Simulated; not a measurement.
Isolated molecules relaxed with PBE0-D4/def2-TZVP; ΔE leaves out vibrations. CCSD(T)/CBS is the MP2 limit (def2-TZVPP, def2-QZVPP) plus CCSD(T) − MP2 in def2-TZVPP, frozen cores. This one scheme is used for every species. Functionals use def2-TZVPP. B3LYP here is the variant with VWN-RPA as its local correlation; programs differ in this. One conformer a species, not always the lowest.

`OBOCF` + `C#CO` → `C#COCF` + `OBO`  (substitution at a C–O bond)

```json
{"level": "PBE-D4", "ΔE (kJ/mol)": "4.5", "difference from CCSD(T)/CBS": "1.0"}
{"level": "r2SCAN-D4", "ΔE (kJ/mol)": "3.4", "difference from CCSD(T)/CBS": "-0.1"}
{"level": "PBE0-D4", "ΔE (kJ/mol)": "5.1", "difference from CCSD(T)/CBS": "1.6"}
{"level": "ωB97X-V", "ΔE (kJ/mol)": "5.4", "difference from CCSD(T)/CBS": "1.9"}
{"level": "ωB97M-V", "ΔE (kJ/mol)": "5.3", "difference from CCSD(T)/CBS": "1.8"}
{"level": "B2PLYP", "ΔE (kJ/mol)": "3.4", "difference from CCSD(T)/CBS": "-0.1"}
{"level": "PBE", "ΔE (kJ/mol)": "4.5", "difference from CCSD(T)/CBS": "1.0"}
{"level": "PBE0", "ΔE (kJ/mol)": "5.0", "difference from CCSD(T)/CBS": "1.5"}
{"level": "B3LYP", "ΔE (kJ/mol)": "4.4", "difference from CCSD(T)/CBS": "0.9"}
{"level": "HF/def2-TZVPP", "ΔE (kJ/mol)": "4.3", "difference from CCSD(T)/CBS": "0.8"}
{"level": "MP2/def2-TZVPP", "ΔE (kJ/mol)": "1.5", "difference from CCSD(T)/CBS": "-2.0"}
{"level": "SCS-MP2/def2-TZVPP", "ΔE (kJ/mol)": "2.0", "difference from CCSD(T)/CBS": "-1.5"}
{"level": "CCSD/def2-TZVPP", "ΔE (kJ/mol)": "3.9", "difference from CCSD(T)/CBS": "0.4"}
{"level": "MP2/def2-QZVPP", "ΔE (kJ/mol)": "1.6", "difference from CCSD(T)/CBS": "-1.9"}
{"level": "HF/CBS(def2)", "ΔE (kJ/mol)": "4.1", "difference from CCSD(T)/CBS": "0.6"}
{"level": "MP2/CBS(def2)", "ΔE (kJ/mol)": "1.7", "difference from CCSD(T)/CBS": "-1.8"}
{"level": "CCSD(T)/CBS", "ΔE (kJ/mol)": "3.5", "difference from CCSD(T)/CBS": "0"}
```

Largest T1 diagnostic among the species: 0.013.

CCSD(T)/CBS has its own doubt, a few kJ/mol and more with outer-core shells, so smaller differences from it don't rank the levels.

Wall times of runs on species here (5 to 9 atoms): PBE-D4/def2-TZVPP single point (4 runs), 0.5 to 3 s each on 2 to 4 threads; r2SCAN-D4/def2-TZVPP single point (4 runs), 1 to 4.8 s each on 2 to 4 threads; B97M-V/def2-TZVPP single point (3 runs), 1.4 to 9.5 s each on 2 to 4 threads; MP2/def2-QZVPP single point (2 runs), 19 to 21 s each on 2 threads; CCSD(T)/def2-QZVPP single point (2 runs), 23 to 33 s each on 2 to 4 threads, plus one NVIDIA H100 GPU for one of the runs; PBE0-D4/def2-TZVP vibrational analysis (3 runs), 10 s to 1.8 min each on 2 to 4 threads. They ran on AMD EPYC 7R13 or Arm Neoverse V2. The hosts and some GPUs were shared, and the program was a development build.
